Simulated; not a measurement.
Breaking the Se1–H2 bond in hydrogen selenide (SMILES [SeH2]) (multiplicity 1 held, fragments rigid). Energies count from the point at 1.470 Å.
Geometry at that point (charge 0, multiplicity 1):
```csv
atom,x (Å),y (Å),z (Å)
Se,0.0001,0.0571,0.0025
H,-1.0525,-0.9689,-0.0382
H,1.0502,-0.9711,-0.0464
```

Restricted levels (R-, RO-) in cc, def2 and unpolarised 6-31G sets keep to the state of the molecule at rest. Unrestricted levels (U-) break spin symmetry where that is lower. Active spaces are followed from a long bond inwards. Levels need not reach the same state.

Cores are frozen in the correlated methods. Filled d and f shells under p-block atoms count as core.

Run with an electronic-structure code (Gaussian basis) for Hartree–Fock, density functionals and correlated methods. Values without a source in brackets are computed.

```
level                                  energy at R = 4.705 Å (eV)
-------------------------------------  --------------------------
R-r2SCAN/cc-pVTZ                                            5.456
R-B3LYP/cc-pVTZ                                             5.512
U-B3LYP/cc-pVTZ                                             3.639
R-MP2/cc-pVTZ                                          (withheld)
U-CCSD/cc-pVTZ                                              3.561
R-CCSDT/cc-pVTZ                                             3.632
R-CCSDT(Q)/cc-pVTZ                                          3.585
FIC-NEVPT4(SD) on CASSCF(4,3)/cc-pVTZ                       3.568
FIC-MRCISD on CASSCF(4,3)/cc-pVTZ                           3.556
```

Some entries are withheld; supply them.


- R-MP2/cc-pVTZ, energy at R = 4.705 Å (eV): 4.433

Doubts at one or more of the structures used: a restricted determinant that unrestricted orbitals would lower (R-r2SCAN/cc-pVTZ, R-B3LYP/cc-pVTZ, R-MP2/cc-pVTZ, R-CCSDT/cc-pVTZ, R-CCSDT(Q)/cc-pVTZ); a spin-contaminated determinant (U-B3LYP/cc-pVTZ, U-CCSD/cc-pVTZ); other coupled-cluster roots lie near (R-CCSDT/cc-pVTZ, R-CCSDT(Q)/cc-pVTZ); T1 above 0.05 (R-CCSDT/cc-pVTZ, R-CCSDT(Q)/cc-pVTZ); active orbitals that take no part (FIC-NEVPT4(SD) on CASSCF(4,3)/cc-pVTZ, FIC-MRCISD on CASSCF(4,3)/cc-pVTZ).

The program is a code for electronic structure.
